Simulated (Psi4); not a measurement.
Someone meant to run MP2/6-31G (Psi4) on HF2OS (SMILES [OH+]=S(F)F), charge +1, singlet, geometry from GFN2-xTB.

Psi4 was given this input:
```
memory 2 GB

molecule mol {
1 1
O 
S  1 1.522609
F  2 1.598601 2 102.551411
F  2 1.598601 1 102.551410 3 -96.999917
H  1 0.971321 2 141.527187 4 -48.499960
}

set {
  basis 6-31g
  reference rhf
}

energy('mp2')
print_variables()
```

What the program printed (banner, timings and long lists left out):

```
Traceback (most recent call last):
  File "psi4", line 375, in <module>
  File "<string>", line 15, in <module>
  File "site-packages/psi4/driver/molutil.py", line 288, in geometry

RuntimeError:
Fatal Error: Atom used multiple times on line
The most recent 5 function calls were:

psi::PsiException::PsiException(std::__cxx11::basic_string<char, std::char_traits<char>, std::allocator<char> >, char const*, int)

Printing out the relevant lines from the Psithon --> Python processed input file:
    from psi4.driver.wrapper_database import database, db, DB_RGT, DB_RXN
    from psi4.driver.wrapper_autofrag import auto_fragments
    psi4_io = core.IOManager.shared_object()
    core.set_memory_bytes(2000000000)

--> mol = geometry("""
    1 1
    O
    S  1 1.522609
    F  2 1.598601 2 102.551411
    F  2 1.598601 1 102.551410 3 -96.999917

!----------------------------------------------------------------------------------!
!                                                                                  !
! Fatal Error: Atom used multiple times on line                                    !
! The most recent 5 function calls were:                                           !
! psi::PsiException::PsiException(std::__cxx11::basic_string<char,                 !
!     std::char_traits<char>, std::allocator<char> >, char const*, int)            !
!                                                                                  !
!----------------------------------------------------------------------------------!
```

Find the mistake and give the fix.

Row 3 names one atom for both the bond and the angle. The program stops before any SCF cycle: `Fatal Error: Atom used multiple times on line`. Mend: name two different atoms.
```diff
 S  1 1.522609
-F  2 1.598601 2 102.551411
+F  2 1.598601 1 102.551411
 F  2 1.598601 1 102.551410 3 -96.999917
```
The mended run converges to -671.65692 Eh.
